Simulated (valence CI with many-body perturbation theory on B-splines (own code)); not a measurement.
# E1 line list for Cm64+

Computed by valence CI with perturbative core correlation (CI+MBPT): four valence electrons over a frozen Dirac-Fock core [Ar] 3d10, a basis of 11 s, 11 p, 9 d, 7 f, 5 g, 2 h, 1 i functions for each j, with the one-electron correlation potential Σ1 (screened to all orders), the two-electron term Σ2, the three-electron term Σ3, Breit, model QED; selected single and double excitations, second order for the rest (own B-spline code, finite nucleus).

The last digits are not significant, and no measured levels were compared; by estimate large intervals hold to a few tenths of a per cent, small ones and those within an open d or f shell to about a per cent.

Lines 151 to 200 of 269 in falling wavelength, among levels below 10627 × 10³ cm⁻¹, chosen from the strongest by gf and those to the six lowest levels. Wavelengths and rates use the calculated energies. Electric multipoles are in the length gauge, E1 and E2 with the static RPA response of the core. Weak lines are less certain than strong ones. Lines between different terms over intervals too small for the method are left out, as are lines whose strength nearly cancels. The highest levels of a list are the least certain.

Levels are named by their leading jj configuration (3d3/2^4 stands for four electrons in 3d with j = 3/2), which in mixed levels can hold well under half, so a name can repeat and another be missing. Letters in brackets count levels of one name in rising energy.

```
λ vac (nm)                           Upper                   Lower   A (s⁻¹)  S (a.u.)
     2.316  (4s 4p1/2 4p3/2 4d3/2) J=1 [a]  (4s^2 4p1/2 4d3/2) J=2  5.04e+10  9.26e-04
     2.312  (4s 4p1/2 4p3/2 4d3/2) J=2 [a]  (4s^2 4p1/2 4d3/2) J=2  1.81e+11  5.53e-03
     2.296      (4s 4p1/2 4p3/2^2) J=2 [a]  (4s^2 4p1/2 4p3/2) J=1  1.43e+12  4.27e-02
     2.294  (4s 4p1/2 4p3/2 4d3/2) J=3 [a]  (4s^2 4p1/2 4d3/2) J=2  8.92e+10  3.72e-03
     2.292  (4s 4p1/2 4p3/2 4d5/2) J=3 [a]  (4s^2 4p1/2 4d5/2) J=3  1.39e+11  5.77e-03
     2.266  (4s 4p1/2 4p3/2 4d5/2) J=3 [b]  (4s^2 4p1/2 4d5/2) J=3  8.38e+11  3.37e-02
     2.265          (4s 4p1/2 4p3/2^2) J=3  (4s^2 4p1/2 4p3/2) J=2  1.16e+12  4.67e-02
     2.251  (4s 4p1/2 4p3/2 4d5/2) J=4 [b]  (4s^2 4p1/2 4d5/2) J=3  6.79e+11  3.44e-02
     2.248  (4s 4p1/2 4p3/2 4d5/2) J=2 [b]  (4s^2 4p1/2 4d5/2) J=3  8.40e+11  2.36e-02
     2.244           (4p1/2^2 4p3/2^2) J=2  (4s 4p1/2^2 4p3/2) J=1  2.70e+12  7.53e-02
     2.225  (4s 4p1/2 4p3/2 4d5/2) J=3 [c]  (4s^2 4p1/2 4d5/2) J=3  1.53e+11  5.81e-03
     2.218  (4s 4p1/2 4p3/2 4d5/2) J=3 [c]  (4s^2 4p1/2 4d5/2) J=2  5.11e+12  1.93e-01
     2.215  (4s 4p1/2 4p3/2 4d5/2) J=4 [c]  (4s^2 4p1/2 4d5/2) J=3  3.05e+12  1.47e-01
     2.208          (4s 4p1/2 4p3/2^2) J=0  (4s^2 4p1/2 4p3/2) J=1  2.57e+12  1.37e-02
     2.205  (4s 4p1/2 4p3/2 4d3/2) J=1 [d]  (4s^2 4p1/2 4d3/2) J=1  3.11e+12  4.93e-02
     2.202  (4s 4p1/2 4p3/2 4d5/2) J=1 [b]  (4s^2 4p1/2 4d5/2) J=2  1.79e+12  2.84e-02
     2.202  (4s 4p1/2 4p3/2 4d3/2) J=2 [b]  (4s^2 4p1/2 4d3/2) J=2  3.30e+12  8.70e-02
     2.196           (4p1/2^2 4p3/2^2) J=0  (4s 4p1/2^2 4p3/2) J=1  4.75e+12  2.48e-02
     2.191  (4s 4p1/2 4p3/2 4d3/2) J=2 [d]  (4s^2 4p1/2 4d3/2) J=1  6.30e+12  1.64e-01
     2.188  (4s 4p1/2 4p3/2 4d3/2) J=0 [b]  (4s^2 4p1/2 4d3/2) J=1  4.20e+12  2.17e-02
     2.186      (4s 4p1/2 4p3/2^2) J=1 [a]  (4s^2 4p1/2 4p3/2) J=2  2.40e+11  3.71e-03
     2.184          (4s 4p1/2^2 4p3/2) J=1      (4s^2 4p1/2^2) J=0  3.36e+12  5.19e-02
     2.184  (4s 4p1/2 4p3/2 4d3/2) J=3 [b]  (4s^2 4p1/2 4d3/2) J=2  1.64e+12  5.89e-02
     2.180      (4s 4p1/2 4p3/2^2) J=2 [b]  (4s^2 4p1/2 4p3/2) J=2  5.99e+12  1.53e-01
     2.180  (4s 4p1/2 4p3/2 4d3/2) J=1 [b]  (4s^2 4p1/2 4d3/2) J=2  2.24e+12  3.43e-02
     2.174  (4s 4p1/2 4p3/2 4d3/2) J=2 [c]  (4s^2 4p1/2 4d3/2) J=2  5.11e+11  1.30e-02
     2.172      (4s 4p1/2 4p3/2^2) J=1 [b]  (4s^2 4p1/2 4p3/2) J=2  5.36e+12  8.13e-02
     2.169  (4s 4p1/2 4p3/2 4d5/2) J=1 [c]  (4s^2 4p1/2 4d5/2) J=2  1.98e+12  2.99e-02
     2.168  (4s 4p1/2 4p3/2 4d3/2) J=1 [c]  (4s^2 4p1/2 4d3/2) J=2  4.16e+12  6.27e-02
     2.168  (4s 4p1/2 4p3/2 4d5/2) J=2 [c]  (4s^2 4p1/2 4d5/2) J=3  3.59e+12  9.02e-02
     2.166  (4s 4p1/2 4p3/2 4d3/2) J=3 [c]  (4s^2 4p1/2 4d3/2) J=2  4.88e+12  1.71e-01
     2.163      (4s 4p1/2 4p3/2^2) J=1 [a]  (4s^2 4p1/2 4p3/2) J=1  4.17e+12  6.25e-02
     2.163           (4p1/2^2 4p3/2^2) J=2  (4s 4p1/2^2 4p3/2) J=2  2.14e+12  5.34e-02
     2.161  (4s 4p1/2 4p3/2 4d5/2) J=2 [c]  (4s^2 4p1/2 4d5/2) J=2  4.23e+11  1.05e-02
     2.161  (4s 4p1/2 4p3/2 4d5/2) J=3 [d]  (4s^2 4p1/2 4d5/2) J=3  3.76e+12  1.31e-01
     2.158      (4s 4p1/2 4p3/2^2) J=2 [b]  (4s^2 4p1/2 4p3/2) J=1  6.39e+10  1.58e-03
     2.151  (4s 4p1/2 4p3/2 4d5/2) J=2 [d]  (4s^2 4p1/2 4d5/2) J=3  1.48e+12  3.63e-02
     2.149      (4s 4p1/2 4p3/2^2) J=1 [b]  (4s^2 4p1/2 4p3/2) J=1  2.40e+12  3.53e-02
     2.145  (4s 4p1/2 4p3/2 4d5/2) J=2 [d]  (4s^2 4p1/2 4d5/2) J=2  3.12e+12  7.59e-02
     2.108  (4s 4p1/2 4p3/2 4d3/2) J=0 [a]  (4s 4p1/2^2 4p3/2) J=1  4.71e+11  2.18e-03
     2.108  (4s 4p1/2 4p3/2 4d3/2) J=1 [a]  (4s 4p1/2^2 4p3/2) J=1  1.12e+07  1.56e-07
     2.105  (4s 4p1/2 4p3/2 4d3/2) J=2 [a]  (4s 4p1/2^2 4p3/2) J=1  2.63e+11  6.05e-03
     2.100  (4s 4p1/2 4p3/2 4d3/2) J=1 [d]  (4s^2 4p1/2 4d3/2) J=2  1.32e+11  1.81e-03
     2.088  (4s 4p1/2 4p3/2 4d3/2) J=2 [d]  (4s^2 4p1/2 4d3/2) J=2  1.01e+12  2.27e-02
     2.036  (4s 4p1/2 4p3/2 4d3/2) J=1 [a]  (4s 4p1/2^2 4p3/2) J=2  8.41e+10  1.05e-03
     2.034  (4s 4p1/2 4p3/2 4d3/2) J=2 [a]  (4s 4p1/2^2 4p3/2) J=2  5.79e+11  1.20e-02
     2.020  (4s 4p1/2 4p3/2 4d3/2) J=3 [a]  (4s 4p1/2^2 4p3/2) J=2  1.31e+11  3.74e-03
     2.014  (4s 4p1/2 4p3/2 4d3/2) J=2 [b]  (4s 4p1/2^2 4p3/2) J=1  1.25e+11  2.52e-03
     2.005  (4s 4p1/2 4p3/2 4d5/2) J=2 [b]  (4s^2 4p1/2 4d3/2) J=1  1.68e+11  3.34e-03
     1.995  (4s 4p1/2 4p3/2 4d3/2) J=1 [b]  (4s 4p1/2^2 4p3/2) J=1  2.85e+11  3.36e-03
```

The calculation behind this took 3.2 min of wall time on one thread of Intel Xeon Platinum 8488C (Sapphire Rapids). The host was shared with other jobs.
